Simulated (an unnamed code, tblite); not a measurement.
Removing and adding an electron: InH2(CF3) (CH2F3In). Total charge 0; singlet. Geometry: PBE0-D4/def2-SVP. The unnamed code, gas phase; energy differences of separate SCF runs; the oxidised species was run as a doublet alone; the reduced species was run as a doublet alone.

| atom | x (Å) | y (Å) | z (Å) |
| --- | --- | --- | --- |
| In1 | 0.6104 | -0.8654 | -0.7027 |
| H2 | -0.0650 | -1.2140 | -2.2493 |
| H3 | 2.0515 | -1.5316 | -0.0327 |
| C4 | -0.4707 | 0.6349 | 0.5398 |
| F5 | -1.8002 | 0.6251 | 0.3433 |
| F6 | -0.0472 | 1.8803 | 0.2420 |
| F7 | -0.2787 | 0.4707 | 1.8595 |

In the def2 sets In takes a core potential; there is no spin–orbit coupling. The xTB rows come from tblite.

```json
{"level": "GFN1-xTB", "−HOMO (eV)": "11.30", "vertical IE (eV)": "14.51", "−LUMO (eV)": "5.46", "vertical EA (eV)": "3.02", "HOMO–LUMO gap (eV)": "5.85", "IE − EA (eV)": "11.49", "remarks": "–"}
{"level": "GFN2-xTB", "−HOMO (eV)": "11.67", "vertical IE (eV)": "14.80", "−LUMO (eV)": "7.81", "vertical EA (eV)": "4.77", "HOMO–LUMO gap (eV)": "3.86", "IE − EA (eV)": "10.03", "remarks": "–"}
{"level": "PBE-D4/def2-TZVP", "−HOMO (eV)": "6.73", "vertical IE (eV)": "9.91", "−LUMO (eV)": "2.99", "vertical EA (eV)": "–", "HOMO–LUMO gap (eV)": "3.74", "IE − EA (eV)": "–", "remarks": "–"}
{"level": "PBE-D4/def2-TZVPD", "−HOMO (eV)": "6.79", "vertical IE (eV)": "–", "−LUMO (eV)": "3.03", "vertical EA (eV)": "0.73", "HOMO–LUMO gap (eV)": "3.77", "IE − EA (eV)": "–", "remarks": "HOMO above zero (-1 doublet)"}
{"level": "r2SCAN-D4/def2-TZVP", "−HOMO (eV)": "7.01", "vertical IE (eV)": "10.05", "−LUMO (eV)": "2.72", "vertical EA (eV)": "–", "HOMO–LUMO gap (eV)": "4.29", "IE − EA (eV)": "–", "remarks": "–"}
{"level": "r2SCAN-D4/def2-TZVPD", "−HOMO (eV)": "7.05", "vertical IE (eV)": "–", "−LUMO (eV)": "2.74", "vertical EA (eV)": "0.79", "HOMO–LUMO gap (eV)": "4.31", "IE − EA (eV)": "–", "remarks": "HOMO above zero (-1 doublet)"}
{"level": "PBE0-D4/def2-TZVP", "−HOMO (eV)": "8.09", "vertical IE (eV)": "10.27", "−LUMO (eV)": "2.27", "vertical EA (eV)": "–", "HOMO–LUMO gap (eV)": "5.82", "IE − EA (eV)": "–", "remarks": "–"}
{"level": "PBE0-D4/def2-TZVPD", "−HOMO (eV)": "8.14", "vertical IE (eV)": "–", "−LUMO (eV)": "2.30", "vertical EA (eV)": "0.72", "HOMO–LUMO gap (eV)": "5.84", "IE − EA (eV)": "–", "remarks": "HOMO above zero (-1 doublet)"}
```

   A HOMO above zero means that the electron is unbound at that level or that self-interaction error raises the level; the energy of removing that electron tells which. Raw xTB energy differences between charge states are shifted by several eV; the methods need an empirical correction for them.

Wall times with 7 atoms in the input: PBE-D4/def2-TZVP single point in the unnamed code (2 runs), 1.1 to 2.2 s each on 4 threads; PBE-D4/def2-TZVPD single point in the unnamed code (2 runs), 1.9 to 3.1 s each on 4 threads; PBE0-D4/def2-TZVP single point in the unnamed code (2 runs), 2.3 to 3 s each on 4 threads; r2SCAN-D4/def2-TZVP single point in the unnamed code (2 runs), 2.2 to 4.5 s each on 4 threads; PBE0-D4/def2-TZVPD single point in the unnamed code (2 runs), 2.4 to 5.5 s each on 4 threads; r2SCAN-D4/def2-TZVPD single point in the unnamed code (2 runs), 3.3 to 7 s each on 4 threads. They ran on Arm Neoverse V2. The hosts were shared, and the unnamed code was a development build.
